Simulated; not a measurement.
**One elementary step**

Start structure (AlNH$_{4}$Cl$_{2}$, closed shell), relaxed at PBE0-D4/def2-TZVP:

```xyz
8
angstrom
Al -0.6157 -0.4190 -0.0280
N 0.4325 0.0235 1.3027
Cl -0.3044 -2.2151 -1.0438
Cl -2.3240 0.7115 -0.4262
H 0.8764 0.8939 -1.3702
H 0.4302 0.7079 -1.9478
H 0.2880 0.8215 1.8986
H 1.2169 -0.5245 1.6146
```

The step: AlNH₂Cl₂ ([NH2][Al]([Cl])[Cl]) + H₂ → AlHCl₂ ([Cl][AlH][Cl]) + NH₃ (still joined by a long Al–N bond); bonds formed: Al1–H6, N2–H5; bonds broken: H5–H6; bonds weakened to dative contacts: Al1–N2. Basis: def2-TZVPP and def2-QZVPP; cores frozen in the correlated methods. Extrapolation: Hartree–Fock as exp(−7.88 √X), correlation as X^−2.97. Energies below are by CCSD(T) at an estimated basis limit (MP2 extrapolated from triple and quadruple zeta, plus CCSD(T) − MP2 in triple zeta).

(1) What are the electronic barrier and the energy of the step, from the start structure to the end structure? (Judge from chemistry; the value comes from the calculation.)

No T1 diagnostic of these runs exceeds 0.010. The end structure is not quite a true minimum (one mode of 75i cm⁻¹).

Results:

(1) By the calculation: Barrier 87.5 kJ/mol; step energy -67.2 kJ/mol (downhill); reverse barrier, their difference, 154.7 kJ/mol. Barrier and step energy count from the start structure, the reverse barrier from the end structure.

The saddle point: One imaginary mode of 1229i cm⁻¹.
```tsv
pair	start (Å)	saddle (Å)	end (Å)
Al1–H6	2.46	1.78	1.58
N2–H5	2.85	1.42	1.02
Al1–N2	1.75	1.86	2.03
H5–H6	0.75	1.00	2.89
```

Zero-point energy (harmonic, PBE0-D4): ZPE is 110.4 kJ/mol at the start and 115.3 kJ/mol at the saddle, so the barrier goes from 87.5 to 92.4 kJ/mol.

Labels in which every atom is bracketed show which atoms are joined, not bond orders.

For scale, one of the runs: CCSD(T)/def2-TZVPP, 213 basis functions, launched by `dft run in.yaml --threads 4 --pin off --events-out ev --progress --plain --max-ram 9574MiB`. Hardware: 4 CPU threads of an Arm Neoverse V2, shared host. Wall time 45 s; peak host memory 2.8 GiB.
